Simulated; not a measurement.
`CCOB(F)Cl` → `COB(F)Cl` + `[CH2]` (triplet) at 700 K and 1 bar (formal loss of a carbene).

Computed with an electronic-structure code on PBE0-D4/def2-TZVP structures; ΔE is electronic, products minus reactants. CCSD(T)/CBS adds triple-zeta CCSD(T) − MP2 to the extrapolated MP2 energy (def2 sets, frozen cores). This one scheme is used for every species. Triplets are unrestricted, without spin–orbit coupling. One conformer a species, not always the lowest.

```csv
species,CCSD(T)/CBS energy (Eh),H − E (kJ/mol),S (J/(mol·K))
`CCOB(F)Cl`,-738.80871,286.7,466.0
`COB(F)Cl`,-699.54205,195.4,424.3
`[CH2]` (triplet),-39.09499,70.4,226.8
```

H − E and S are ideal-gas, rigid-rotor, harmonic terms from PBE0-D4/def2-TZVP, for one conformer and one mirror image of each species, with the whole ground term of open shells counted as degenerate. 1 Eh = 2625.50 kJ/mol, R = 8.31446 J/(mol·K).

Problem. By hand: ΔE, ΔH, ΔS and ΔG.

Solution. ΔE = (-699.54205) + (-39.09499) − (-738.80871) = 0.17167 Eh = 450.7 kJ/mol. Δ(H − E) = 195.4 + 70.4 − 286.7 = -20.9, so ΔH = 429.8 kJ/mol. ΔS = 424.3 + 226.8 − 466.0 = 185.1 J/(mol·K). ΔG = 429.8 − 700 × (185.1)/1000 = 300.2 kJ/mol.

Problem. By hand: the equilibrium constant, and the temperature at which ΔG would vanish if ΔH and ΔS stayed fixed.

Solution. log₁₀ K = −ΔG/(RT ln 10) = -22.4. ΔG = 0 at ΔH/ΔS = 2322 K.

The number of gas molecules changes by +1, which sets the sign of ΔS. A doubt of 5 kJ/mol in ΔE shifts log₁₀ K by 0.4 here. Other conformers and mirror images would add mixing entropy, several J/(mol·K) or more a flexible species. Modes under 60 cm⁻¹, often nearly free rotors, make the harmonic entropy too high. A triplet takes part, so the spin changes. These are equilibria of isolated gas molecules and say nothing of rates. Largest T1 diagnostic: 0.012 (customary marks: 0.02 for closed shells, 0.045 for open ones).

Wall times of runs on species here (3 to 11 atoms): PBE0-D4/def2-TZVP relaxation (3 runs), 2.4 to 32 s each; PBE0-D4/def2-TZVP vibrational analysis (3 runs), 1.9 s to 2.6 min each. They ran on 2 to 4 threads of AMD EPYC 7B13 or AMD EPYC 7R13 (where recorded). Some hosts were shared, and the program was a development build.
